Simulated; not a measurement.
Ionisation ladder of antimony, from Sb to Sb5+. Each ion is in the ground configuration listed by NIST, and IE = E(next ion) - E(this ion). Method: Dirac Kohn-Sham, PBEsol, spin-unpolarised, spherical densities, point nucleus; open shells are shared between the two j in proportion to 2j + 1; computed with a radial shooting solver on a logarithmic mesh with Libxc functionals.

[
 {"species": "Sb", "configuration": "[Kr] 4d10 5s2 5p3", "IE, Delta-SCF (eV)": "8.361", "<r> HOMO (bohr)": "2.95", "IE, NIST (eV)": "8.608", "kind": "exp.", "error (eV)": "-0.247"},
 {"species": "Sb+", "configuration": "[Kr] 4d10 5s2 5p2", "IE, Delta-SCF (eV)": "16.033", "<r> HOMO (bohr)": "2.69", "IE, NIST (eV)": "16.63", "kind": "exp.", "error (eV)": "-0.593"},
 {"species": "Sb2+", "configuration": "[Kr] 4d10 5s2 5p1", "IE, Delta-SCF (eV)": "24.472", "<r> HOMO (bohr)": "2.51", "IE, NIST (eV)": "25.324", "kind": "exp.", "error (eV)": "-0.851"},
 {"species": "Sb3+", "configuration": "[Kr] 4d10 5s2", "IE, Delta-SCF (eV)": "44.331", "<r> HOMO (bohr)": "2.02", "IE, NIST (eV)": "43.80", "kind": "exp.", "error (eV)": "+0.527"},
 {"species": "Sb4+", "configuration": "[Kr] 4d10 5s1", "IE, Delta-SCF (eV)": "55.313", "<r> HOMO (bohr)": "1.94", "IE, NIST (eV)": "55.0", "kind": "semi-emp.", "error (eV)": "+0.313"},
 {"species": "Sb5+", "configuration": "[Kr] 4d10", "IE, Delta-SCF (eV)": "99.750", "<r> HOMO (bohr)": "1.01", "IE, NIST (eV)": "99.51", "kind": "exp.", "error (eV)": "+0.240"}
]

Reference values: NIST Atomic Spectra Database (exp. = measured, semi-emp. = semi-empirical, theory = theoretical value adopted there). Errors are taken from the NIST values before rounding. The ionisation energy per charge of the ion left behind rises most, in proportion, at Sb5+ ([Kr] 4d10), from 11.063 to 16.625 eV. Against the entries that are not theoretical the mean signed error is -1.3 % and the largest -3.6 %. Spin polarisation and multiplet splitting are left out, so open shells lie too high by an amount that depends on their filling. Sharing an open shell by 2j + 1 raises it above the true ground level by a part of the spin-orbit splitting, which enters the differences from NIST.

Beside tabulated values, note that spin-unpolarised runs miss the spin-polarisation part of the exchange energy of open shells.

Run times: 7 timed runs behind this took 0.16 to 5.2 s of wall time each (median 0.17 s), on one thread (processor not recorded).
